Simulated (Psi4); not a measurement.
Intended: H₄BN, charge +1, doublet, geometry from GFN2-xTB (a state made from the parent by changing its charge; the spin is typed, not shown lowest), B3LYP/cc-pVDZ (Psi4).

Input for Psi4:
```
memory 2 GB

molecule {
1 2
B 
N  1 1.333904
H  1 1.188199 2 128.226700
H  1 1.188199 3 103.546601 2 -180.000000
H  2 1.020526 1 125.369143 4 -22.075799
H  2 1.020526 5 109.261715 1 180.000000
}

set {
  basis cc-pvdz
  reference uks
  docc [8, 1]
}

energy('b3lyp')
print_variables()
```

What the program printed (banner, timings and long lists left out):

```
   => Loading Basis Set <=

    Name: CC-PVDZ
    Role: ORBITAL
    Keyword: BASIS

Traceback (most recent call last):
  File "psi4", line 375, in <module>
  File "<string>", line 28, in <module>
  File "site-packages/psi4/driver/driver.py", line 533, in energy
  File "site-packages/psi4/driver/procrouting/proc.py", line 2760, in run_scf
  File "site-packages/psi4/driver/procrouting/proc.py", line 1939, in scf_helper
  File "site-packages/psi4/driver/procrouting/proc.py", line 1442, in scf_wavefunction_factory

RuntimeError:
Fatal Error: Input DOCC array has the wrong dimensions
The most recent 5 function calls were:

psi::PsiException::PsiException(std::__cxx11::basic_string<char, std::char_traits<char>, std::allocator<char> >, char const*, int)

Printing out the relevant lines from the Psithon --> Python processed input file:
    """)
    core.IO.set_default_namespace("")
    core.set_global_option("BASIS", "cc-pvdz")
    core.set_global_option("REFERENCE", "uks")
    core.set_global_option("DOCC", [8, 1])
--> energy('b3lyp')
    print_variables()

!----------------------------------------------------------------------------------!
!                                                                                  !
! Fatal Error: Input DOCC array has the wrong dimensions                           !
! The most recent 5 function calls were:                                           !
! psi::PsiException::PsiException(std::__cxx11::basic_string<char,                 !
!     std::char_traits<char>, std::allocator<char> >, char const*, int)            !
!                                                                                  !
!----------------------------------------------------------------------------------!
```

Diagnose this run.

docc doesn't fit the electrons and irreps. The program stops before any SCF cycle: `Fatal Error: Input DOCC array has the wrong dimensions`. Mend: drop docc.
```diff
   reference uks
-  docc [8, 1]
 }
```
The mended run converges to -81.64724 Eh.
